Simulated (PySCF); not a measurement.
`c1n(C=C)c(F)nn1`, C₄H₄FN₃

Geometry (Å), atoms numbered from 1 in this order:
```xyz
12

C    -2.0311   -0.1687   -0.2358
C    -0.9644    0.5911   -0.0571
N     0.3403    0.1100    0.0438
C     0.8446   -1.1652   -0.0109
N     2.1306   -1.1581    0.1296
N     2.5388    0.1172    0.2837
C     1.4797    0.8503    0.2314
F     1.4153    2.1609    0.3368
H    -3.0062    0.2760   -0.3035
H    -1.9752   -1.2396   -0.3194
H    -1.0217    1.6679    0.0268
H     0.2506   -2.0424   -0.1515
```

Level of theory: GIAO X3LYP/MINI magnetisability, rotational g tensor and spin-rotation constants, non-relativistic, gas phase (PySCF). Geometry: GFN2-xTB.

Q: Give the nuclear spin-rotation constants along the inertial axes (H = +C I·J) beside the isotropic shieldings.

A: Rotational constants 3.6275, 2.0569, 1.3126 GHz. A star marks the isotopologue with that one atom substituted, in its own axes.
```
atom  isotope  Caa (kHz)  Cbb (kHz)  Ccc (kHz)  mean (kHz)  σ (ppm)
  N3      14N      0.411      0.195      0.043       0.216    135.8
  N5      14N      0.923      0.444      0.028       0.465    -51.9
  N6      14N      0.478      0.562      0.030       0.356     -3.4
  F8      19F      3.986      2.986     -0.707       2.088    349.6
  H9       1H      0.120     -0.159     -0.184      -0.074     24.4
 H10       1H     -0.425      0.154     -0.187      -0.153     24.4
 H11       1H     -0.419      0.167     -0.174      -0.142     23.0
 H12       1H     -0.127      0.046     -0.174      -0.085     21.7
  C1     13C*      0.986      0.544      0.077       0.536    123.6
  C2     13C*      0.991      0.606      0.096       0.564    113.4
  C4     13C*      0.736      0.723      0.144       0.534    108.9
  C7     13C*      0.951      0.563      0.199       0.571    102.3
```
For the geometry as given, no vibrational averaging.

Run time: the PySCF run behind this (12 atoms in its input) took 5.3 s of wall time on one thread of Arm Neoverse V1, with a peak memory of 0.38 GiB. The host was shared with other jobs, which can slow a run.
